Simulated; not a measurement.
Values are calculated unless marked as measured or tabulated.
Md+, 100 electrons, occupied as [Rn] 5f13 7s1.

Code: a radial shooting solver on a logarithmic mesh with Libxc functionals. Model: Dirac Kohn-Sham, PBEsol, spin-unpolarised, spherical densities, finite nucleus; open shells fill j = l - 1/2 first; Fermi nuclear charge, rms radius 5.89 fm (estimated from 0.836 A^(1/3) + 0.57 fm).

Energy parts (eV):
part                       energy
total                  -974238.54
kinetic                1262756.98
electron-nucleus      -2579754.76
Hartree                 358091.83
exchange-correlation    -15332.60

Orbitals (lengths in bohr, moments of r in powers of bohr; <r^-3> diverges for s and p1/2):
[
 {"orbital": "1s1/2", "occ.": "2", "eigenvalue (eV)": "-145725.8", "<r>": "0.01182", "<r^-3>": "-", "<r^4>": "1.174e-07"},
 {"orbital": "2s1/2", "occ.": "2", "eigenvalue (eV)": "-28238.43", "<r>": "0.04867", "<r^-3>": "-", "<r^4>": "0.00001512"},
 {"orbital": "2p1/2", "occ.": "2", "eigenvalue (eV)": "-27367.94", "<r>": "0.03878", "<r^-3>": "-", "<r^4>": "8.329e-06"},
 {"orbital": "2p3/2", "occ.": "4", "eigenvalue (eV)": "-21212.81", "<r>": "0.05031", "<r^-3>": "49870", "<r^4>": "0.00001881"},
 {"orbital": "3s1/2", "occ.": "2", "eigenvalue (eV)": "-7335.925", "<r>": "0.1274", "<r^-3>": "-", "<r^4>": "0.0005371"},
 {"orbital": "3p1/2", "occ.": "2", "eigenvalue (eV)": "-6926.508", "<r>": "0.1188", "<r^-3>": "-", "<r^4>": "0.0004453"},
 {"orbital": "3p3/2", "occ.": "4", "eigenvalue (eV)": "-5474.127", "<r>": "0.1395", "<r^-3>": "12890", "<r^4>": "0.0008034"},
 {"orbital": "3d3/2", "occ.": "4", "eigenvalue (eV)": "-4828.723", "<r>": "0.1196", "<r^-3>": "2317", "<r^4>": "0.0004958"},
 {"orbital": "3d5/2", "occ.": "6", "eigenvalue (eV)": "-4551.766", "<r>": "0.1255", "<r^-3>": "1678", "<r^4>": "0.0005825"},
 {"orbital": "4s1/2", "occ.": "2", "eigenvalue (eV)": "-1968.316", "<r>": "0.2746", "<r^-3>": "-", "<r^4>": "0.01042"},
 {"orbital": "4p1/2", "occ.": "2", "eigenvalue (eV)": "-1776.269", "<r>": "0.2713", "<r^-3>": "-", "<r^4>": "0.01032"},
 {"orbital": "4p3/2", "occ.": "4", "eigenvalue (eV)": "-1380.153", "<r>": "0.3104", "<r^-3>": "3582", "<r^4>": "0.01738"},
 {"orbital": "4d3/2", "occ.": "4", "eigenvalue (eV)": "-1076.831", "<r>": "0.3038", "<r^-3>": "616.7", "<r^4>": "0.01727"},
 {"orbital": "4d5/2", "occ.": "6", "eigenvalue (eV)": "-1006.906", "<r>": "0.3149", "<r^-3>": "432.9", "<r^4>": "0.01978"},
 {"orbital": "4f5/2", "occ.": "6", "eigenvalue (eV)": "-607.0302", "<r>": "0.2971", "<r^-3>": "112.9", "<r^4>": "0.01816"},
 {"orbital": "4f7/2", "occ.": "8", "eigenvalue (eV)": "-587.4875", "<r>": "0.3024", "<r^-3>": "104.2", "<r^4>": "0.01937"},
 {"orbital": "5s1/2", "occ.": "2", "eigenvalue (eV)": "-457.8257", "<r>": "0.5567", "<r^-3>": "-", "<r^4>": "0.1680"},
 {"orbital": "5p1/2", "occ.": "2", "eigenvalue (eV)": "-377.7011", "<r>": "0.5724", "<r^-3>": "-", "<r^4>": "0.1926"},
 {"orbital": "5p3/2", "occ.": "4", "eigenvalue (eV)": "-274.0232", "<r>": "0.6547", "<r^-3>": "930.6", "<r^4>": "0.3301"},
 {"orbital": "5d3/2", "occ.": "4", "eigenvalue (eV)": "-156.7482", "<r>": "0.7142", "<r^-3>": "137.7", "<r^4>": "0.5048"},
 {"orbital": "5d5/2", "occ.": "6", "eigenvalue (eV)": "-141.4824", "<r>": "0.7423", "<r^-3>": "94.58", "<r^4>": "0.5915"},
 {"orbital": "6s1/2", "occ.": "2", "eigenvalue (eV)": "-68.3133", "<r>": "1.233", "<r^-3>": "-", "<r^4>": "4.203"},
 {"orbital": "6p1/2", "occ.": "2", "eigenvalue (eV)": "-44.4666", "<r>": "1.374", "<r^-3>": "-", "<r^4>": "6.880"},
 {"orbital": "6p3/2", "occ.": "4", "eigenvalue (eV)": "-28.8988", "<r>": "1.667", "<r^-3>": "126.6", "<r^4>": "15.39"},
 {"orbital": "5f5/2", "occ.": "6", "eigenvalue (eV)": "-13.3509", "<r>": "1.066", "<r^-3>": "13.12", "<r^4>": "4.688"},
 {"orbital": "5f7/2", "occ.": "7", "eigenvalue (eV)": "-11.2082", "<r>": "1.112", "<r^-3>": "11.58", "<r^4>": "6.010"},
 {"orbital": "7s1/2", "occ.": "1", "eigenvalue (eV)": "-9.6605", "<r>": "3.442", "<r^-3>": "-", "<r^4>": "269.7"},
 {"orbital": "6d3/2", "occ.": "0", "eigenvalue (eV)": "-6.5526", "<r>": "2.889", "<r^-3>": "6.087", "<r^4>": "194.0"},
 {"orbital": "7p1/2", "occ.": "0", "eigenvalue (eV)": "-6.0049", "<r>": "4.329", "<r^-3>": "-", "<r^4>": "695.1"},
 {"orbital": "6d5/2", "occ.": "0", "eigenvalue (eV)": "-5.9260", "<r>": "3.121", "<r^-3>": "3.688", "<r^4>": "261.9"},
 {"orbital": "7p3/2", "occ.": "0", "eigenvalue (eV)": "-4.8263", "<r>": "5.110", "<r^-3>": "10.40", "<r^4>": "1307"}
]

The highest occupied level is 7s1/2 at -9.660 eV. Summed over all electrons, <r^2> = 66.09 bohr^2, which gives a Langevin (diamagnetic) susceptibility term of -52.3 x 10^-6 cm^3/mol. The density falls to 0.001 e/bohr^3 at r = 4.32 bohr.

Timing: the run behind this took 0.19 s of wall time on one thread (processor not recorded).
